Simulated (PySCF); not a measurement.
The numbers below are computed, except where a source is named.
## SiGe2H6ClO

SiGe2H6ClO is a small molecule (built as: Ge site whose three back bonds go to SiH3, GeH3, Cl; end group O), neutral, doublet. The structure, one conformer, was relaxed in the gas phase by PBE0-D3(BJ)/def2-SVP. No frequency run checks that it is a minimum.

SMILES: [O][Ge]([SiH3])([Cl])[GeH3]

```xyz
11

Ge    0.049    0.755   -0.312
Si    2.078   -0.407    0.199
Ge   -2.089   -0.379    0.004
Cl    0.030    2.526    0.967
O     0.069    1.185   -2.016
H     2.145   -1.656   -0.613
H     3.230    0.488   -0.103
H     2.035   -0.736    1.654
H    -2.090   -1.669   -0.829
H    -3.211    0.566   -0.443
H    -2.213   -0.701    1.501
```
(Å; atoms numbered from 1)

EPR values by unrestricted B3LYP, IGLO-III on Cl O Si, def2-TZVP-core on Ge, pcH-1 on H (-core: s and p functions uncontracted, three tight s functions added).

(1) Predict g and the largest hyperfine couplings. Where does the spin sit?

(2) How do the isotropic couplings move with BHandHLYP?

## Answers

(1) g = 2.0032, 2.0218, 2.0298. The spin sits on O5 (83 %, bonded to 1 Ge) by Mulliken populations.
| atom | isotope | isotropic (MHz) | dipolar, principal values (MHz) |
| --- | --- | --- | --- |
| O5 | 17O | -39.4 | -231.1, 114.7, 116.5 |
| Si2 | 29Si | -61.6 | -22.3, 11.0, 11.3 |
| Ge3 | 73Ge | -27.4 | -11.0, 5.4, 5.6 |
| Ge1 | 73Ge | 30.7 | -2.1, 0.5, 1.6 |
| H11 | 1H | 26.7 | -1.8, 0.0, 1.8 |
| H8 | 1H | 13.8 | -1.8, -0.4, 2.2 |

(2) O5 -39.4 to -62.9 MHz, Si2 -61.6 to -47.0 MHz, Ge3 -27.4 to -21.7 MHz, Ge1 30.7 to 31.6 MHz.

Hyperfine couplings lack scalar relativity, which matters from Cu on.

The 2 runs behind this took 8.2 min in all, one thread each of Intel Xeon 6975P-C on a shared host, launched as `OMP_NUM_THREADS=1 python cluster_run.py task.json out`.
